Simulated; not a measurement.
Values are calculated unless marked as measured or tabulated.
Species: Cd4+. Configuration: [Kr] 4d8.

Level of theory: scalar-relativistic Kohn-Sham, exchange-only r2SCAN, spin-polarised, spherical densities, finite nucleus; open shells are filled with parallel spins first (spin-orbit coupling, left out, can overturn this in heavy ions); meta-GGA in the generalised Kohn-Sham scheme; Fermi nuclear charge, rms radius 4.6087 fm (a radial shooting solver on a logarithmic mesh with Libxc functionals).

Energy parts (hartree):
part                    energy
total              -5588.60414
kinetic             5817.89556
electron-nucleus  -13429.42599
Hartree             2173.66822
exchange            -150.74193

Orbitals (lengths in bohr, moments of r in powers of bohr; r(90%) holds 90 % of the orbital's charge):
orbital	occ.	eigenvalue (hartree)	r(90%)
1s down	1	-978.6949	0.0546
1s up	1	-978.6947	0.0546
2s up	1	-147.5703	0.203
2s down	1	-147.5441	0.203
2p up	3	-132.5037	0.187
2p down	3	-132.4844	0.187
3s up	1	-29.35101	0.526
3s down	1	-29.34416	0.526
3p up	3	-24.36560	0.536
3p down	3	-24.35578	0.535
3d up	5	-16.58535	0.528
3d down	5	-16.56502	0.528
4s up	1	-5.98761	1.27
4s down	1	-5.89231	1.26
4p up	3	-4.49674	1.39
4p down	3	-4.39899	1.39
4d up	5	-2.30680	1.75
4d down	3	-2.21165	1.77

The highest occupied level is 4d down at -60.182 eV. The spin density at the nucleus is -2.190 e/bohr^3 (1s -0.010, 2s -1.624, 3s 1.143, 4s -1.700). Spin moment in Bohr magnetons: 2. The electron density at the nucleus is 1.636e+05 e/bohr^3 (large components only). For comparison, the ionisation energy in NIST's Atomic Spectra Database is 68 eV (theoretical). In exact Kohn-Sham theory the highest level is minus the ionisation energy, but local and semilocal functionals leave it too shallow, through self-interaction and a potential that decays too fast; potentials with the right tail come closer. The density falls to 0.001 e/bohr^3 at r = 2.85 bohr.

The run behind this took 0.21 s of wall time on one thread (processor not recorded).
